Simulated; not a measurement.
The gradient vanishes at this geometry of CH6OSi (drawn as CO[SiH3]).

```xyz
9

C      1.3568     0.1138     0.2336
O      0.2553     0.4026    -0.5931
Si    -1.2948    -0.0565    -0.3100
H      1.4964    -0.9653     0.3610
H      2.2521     0.5234    -0.2374
H      1.2483     0.5689     1.2242
H     -2.1632     1.1460    -0.2302
H     -1.3790    -0.8119     0.9721
H     -1.7720    -0.9210    -1.4201
```
Charge 0, spin multiplicity 1.

Q: Minimum or saddle, according to PBE0/def2-TZVP, restricted as run?

A: First-order saddle, 131i cm⁻¹. Vibrational wavenumbers (cm⁻¹): 131i, 31, 224, 712, 722, 774, 943, 959, 982, 1169, 1182, 1215, 1486, 1494, 1498, 2206, 2227, 2231, 3018, 3079, 3120. The lowest imaginary mode moves mainly H9, H7, H8, H4, H6. Stepping along it and relaxing lowers the energy by 1.21 kcal/mol: the bonds are kept (that point against this one: another conformation, C–O–Si–H torsions 60/180° against 1/119/121°), and the point group is then Cs (minimum).
